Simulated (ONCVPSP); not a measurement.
Cutoff test, vanadium (V), ONCV

vanadium, optimised norm-conserving Vanderbilt (ONCV), made with ONCVPSP 4.0.1 (PW91, scalar-relativistic). Core [Ne] 3s2, reference 3p6 3d4 4s1. Waves: 4s: rc 2.65 bohr, ncon 4, nbas 8, qcut 2.8 1/bohr, 1 projector; 3p: rc 1.30 bohr, ncon 3, nbas 8, qcut 11.2 1/bohr, 2 projectors, debl 1 Ha; 3d: rc 1.90 bohr, ncon 4, nbas 9, qcut 6.5 1/bohr, 2 projectors, debl 3.1 Ha. Local part: polynomial inside 0.80 bohr (lpopt 5, dvloc0 0 Ha). Core correction: polynomial model core, fcfact 0.75.

In the p channel the program set the typed energies aside and used -1.491, 0.250 Ha.

Problem. For each optimised wave give the share of its norm inside rc, the residual kinetic energy above qcut (Ha) and the cutoffs (Ha) for errors of 10, 1, 0.1 and 0.01 mHa per electron.

Solution.

| wave | norm inside rc | residual KE | 10 mHa | 1 mHa | 0.1 mHa | 0.01 mHa |
| --- | --- | --- | --- | --- | --- | --- |
| 4s | 0.276 | 1.1e-04 | 1.6 | 2.9 | 4.2 | 15.3 |
| 3p | 0.776 | 3.1e-08 | 17.3 | 22.1 | 27.8 | 45.7 |
| p projector 2 | 0.061 | 1.1e-08 | 13.6 | 19.1 | 23.9 | 41.4 |
| 3d | 0.692 | 5.5e-04 | 16.7 | 20.1 | 62.6 | 91.6 |
| d projector 2 | 0.279 | 1.8e-02 | 23.4 | 93.5 | 110.1 | 140.4 |

The occupied waves need 22 Ha and 63 Ha for 1 and 0.1 mHa. The cutoffs count occupied waves only; projector 2 of the d channel, the hardest unoccupied one, needs 94 Ha at the loose tolerance. Note: ghosts flagged at negative energy: s at -243.3 eV; no localised positive-energy state flagged. A true bound ghost makes a file unfit for plane-wave use. 2 of 4 tests not solved or not reliable.

Time and hardware: the ONCVPSP run behind this took 3.5 s of wall time on one thread (processor not recorded).
